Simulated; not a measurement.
The numbers below are computed, except where a source is named.
Species: neutral fermium. Configuration: [Hg] 5f14 6p4 7s2 (not the ground configuration). Code: a radial shooting solver on a logarithmic mesh with Libxc functionals. Model: scalar-relativistic Kohn-Sham, exchange-only r2SCAN, spin-polarised, spherical densities, finite nucleus; open shells are filled with parallel spins first (spin-orbit coupling, left out, can overturn this in heavy ions); meta-GGA in the generalised Kohn-Sham scheme; Fermi nuclear charge, rms radius 5.89 fm (estimated from 0.836 A^(1/3) + 0.57 fm).

Normalised radial functions P(r) = r R(r), r in bohr:

| r | 7s down | 5f down |
|---|---|---|
| 0.001122 | 0.0239 | 0.0000 |
| 0.001829 | 0.0303 | 0.0000 |
| 0.002979 | 0.0357 | 0.0000 |
| 0.004814 | 0.0368 | 0.0000 |
| 0.007842 | 0.0276 | 0.0001 |
| 0.01278 | 0.0019 | 0.0005 |
| 0.02065 | -0.0357 | 0.0028 |
| 0.03363 | -0.0537 | 0.0140 |
| 0.05479 | -0.0010 | 0.0591 |
| 0.08926 | 0.0750 | 0.1944 |
| 0.1442 | -0.0053 | 0.4285 |
| 0.235 | -0.0996 | 0.4961 |
| 0.3828 | 0.1081 | -0.0559 |
| 0.6186 | 0.0346 | -0.8410 |
| 1.008 | -0.2337 | -0.9445 |
| 1.642 | 0.0732 | -0.5419 |
| 2.675 | 0.4951 | -0.2143 |
| 4.322 | 0.4943 | -0.0664 |
| 7.041 | 0.1985 | -0.0149 |
| 11.47 | 0.0249 | -0.0019 |

7s down: eigenvalue -3.478 eV, 6 radial nodes at r = 0.0131, 0.0551, 0.142, 0.309, 0.649, 1.53 bohr, <r> = 4.08 bohr, 90 % of the charge inside 6.09 bohr. 5f down: eigenvalue -1.300 eV, 1 radial node at r = 0.370 bohr, <r> = 1.17 bohr, 90 % of the charge inside 1.94 bohr.

Run time: the run behind this needed 0.66 s of wall time on one thread (processor not recorded).
